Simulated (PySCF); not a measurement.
## How methods differ on the ionisation energy of Hs⁷¹⁺

Hs⁷¹⁺ [Kr] 4d1 (2D) → Hs⁷²⁺ [Kr] (1S), as a difference of total energies. Computed with PySCF 2.14 in an even-tempered Gaussian basis (17 s from 13 bohr⁻², ratio 2.5; 14 p from 17 bohr⁻², ratio 2.5; 8 d from 17 bohr⁻², ratio 2.5; 4 f from 67 bohr⁻², ratio 2.7; 3 g from 100 bohr⁻², ratio 2.7), with scalar relativity by spin-free X2C-1e. Correlated levels: outer shells: [Ar] 3d10 frozen; virtual orbitals above 40 to 60 times the deepest correlated orbital energy dropped. The calculations carry no spin-orbit coupling.

| method | ionisation energy (eV) |
| --- | --- |
| UHF | 5232.5 |
| LDA | 5235.9 |
| PBE | 5236.3 |
| PBE0 | 5235.8 |
| r2SCAN | 5235.0 |
| PW91 | 5236.9 |
| r2SCAN0 | 5234.8 |
| MP2 (outer shells) | 5232.2 |
| SCS-MP2 (outer shells) | 5232.3 |

A first-order spin-orbit estimate (lowest level to lowest level, LS coupling) adds 80.490 eV.

Breit and QED terms and the two-electron picture change are absent.

First order in ζ underestimates the shift of j = l − 1/2 levels at high Z.

For comparison: 5310 ± 60 eV (theoretical estimate listed by NIST; NIST Atomic Spectra Database, ionization energies).
